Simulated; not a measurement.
Harmonic frequencies (cm⁻¹) at PBE0-D4/def2-TZVP from the program: 146, 220, 419, 494, 531, 590, 646, 750, 768, 818, 915, 970, 2230, 2248, 2255.

Q: Which molecule is it?
A. `[GeH3][CH]=[Se]`
B. `Cl[SiH]1O[SiH2]1`
C. `FC1=NCS1`
D. `O/C=C(\O)F`

A: B.

Wall-clock times of runs on species here: PBE0-D4/def2-TZVP vibrational analysis (4 runs), 89 s to 2.3 min each. They ran on 2 threads of Arm Neoverse V1 or Arm Neoverse V2. Shared hosts; development build.
